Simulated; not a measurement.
Values are calculated unless marked as measured or tabulated.
Fe II, 25 electrons, occupied as [Ar] 3d4 4s1 4d2 (not the ground configuration). Code: a radial shooting solver on a logarithmic mesh with Libxc functionals. Model: scalar-relativistic Kohn-Sham, r2SCAN, spin-polarised, spherical densities, finite nucleus; open shells are filled with parallel spins first; meta-GGA in the generalised Kohn-Sham scheme; Fermi nuclear charge, rms radius 3.7377 fm.

Unscreened Slater integrals over Kohn-Sham orbitals (eV). They are taken over the spin-up orbitals. Empty in this configuration: 4p.

\begin{tabular}{lr}
integral & value \\ \hline
F0(4d,4d) & 6.0223 \\
F2(4d,4d) & 3.1238 \\
F4(4d,4d) & 2.0606 \\
F0(4d,4s) & 7.3022 \\
G2(4d,4s) & 2.2326 \\
F0(4d,3d) & 8.0743 \\
F2(4d,3d) & 1.2260 \\
F4(4d,3d) & 0.50895 \\
G0(4d,3d) & 0.46001 \\
G2(4d,3d) & 0.46671 \\
G4(4d,3d) & 0.33865 \\
F0(4d,3p) & 8.1292 \\
F2(4d,3p) & 1.0723 \\
G1(4d,3p) & 0.43776 \\
G3(4d,3p) & 0.33376 \\
F0(4d,4p) & 7.0402 \\
F2(4d,4p) & 3.2364 \\
G1(4d,4p) & 3.6944 \\
G3(4d,4p) & 2.2597 \\
F0(4s,4s) & 10.656 \\
F0(4s,3d) & 13.402 \\
G2(4s,3d) & 1.4488 \\
F0(4s,3p) & 13.588 \\
G1(4s,3p) & 0.95181 \\
F0(4s,4p) & 9.7630 \\
G1(4s,4p) & 6.4900 \\
F0(3d,3d) & 26.729 \\
F2(3d,3d) & 12.682 \\
F4(3d,3d) & 7.9561 \\
F0(3d,3p) & 27.990 \\
F2(3d,3p) & 13.472 \\
G1(3d,3p) & 16.593 \\
G3(3d,3p) & 10.176 \\
F0(3d,4p) & 11.661 \\
F2(3d,4p) & 2.6887 \\
G1(3d,4p) & 0.99870 \\
G3(3d,4p) & 0.89220 \\
F0(3p,3p) & 29.585 \\
F2(3p,3p) & 14.892 \\
F0(3p,4p) & 11.792 \\
F2(3p,4p) & 2.3825 \\
G0(3p,4p) & 0.59328 \\
G2(3p,4p) & 0.69329 \\
F0(4p,4p) & 9.0882 \\
F2(4p,4p) & 4.8218 \\
\end{tabular}

Derived for the open shells (J is the average intra-shell exchange parameter used in DFT+U). 3d: Racah B = F2/49 - 5 F4/441 = 0.1686 eV, C = 35 F4/441 = 0.6314 eV, C/B = 3.74, F4/F2 = 0.627, J = (F2 + F4)/14 = 1.474 eV. 4d: Racah B = F2/49 - 5 F4/441 = 0.04039 eV, C = 35 F4/441 = 0.1635 eV, C/B = 4.05, F4/F2 = 0.660, J = (F2 + F4)/14 = 0.3703 eV.

The calculation behind this took 0.12 s on one thread (processor not recorded).
